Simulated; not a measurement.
Values are calculated unless marked as measured or tabulated.
Species: C4+. Configuration: [He] (the NIST ground configuration). Code: a radial shooting solver on a logarithmic mesh with Libxc functionals. Model: Dirac Kohn-Sham, LDA (Slater exchange, Perdew-Wang correlation), spin-unpolarised, spherical densities, finite nucleus; Fermi nuclear charge, rms radius 2.4702 fm.

Normalised radial functions P(r) = r R(r) (large component), r in bohr:

```
   r/bohr * 2s1/2 (the largest magnitude, 0.959, reaches the edge; | marks zero)
  0.01665                             |   *
  0.02239                             |    *
   0.0301                             |     *
  0.04047                             |       *
  0.05441                             |        *
  0.07316                             |          *
  0.09836                             |           *
   0.1312                             |            *
   0.1764                             |            *
   0.2371                             |         *
   0.3188                             |   *
   0.4286                        *    |
   0.5763              *              |
   0.7748     *                       |
    1.042  *                          |
    1.401      *                      |
    1.883               *             |
    2.511                       *     |
    3.377                           * |
```

2s1/2 (empty): eigenvalue -68.479 eV, 1 radial node at r = 0.366 bohr, <r> = 1.21 bohr, 90 % of the charge inside 1.87 bohr.

Run time: the calculation behind this took 0.04 s on one thread of Arm Neoverse N1. The host was shared with other jobs, which can slow a run.
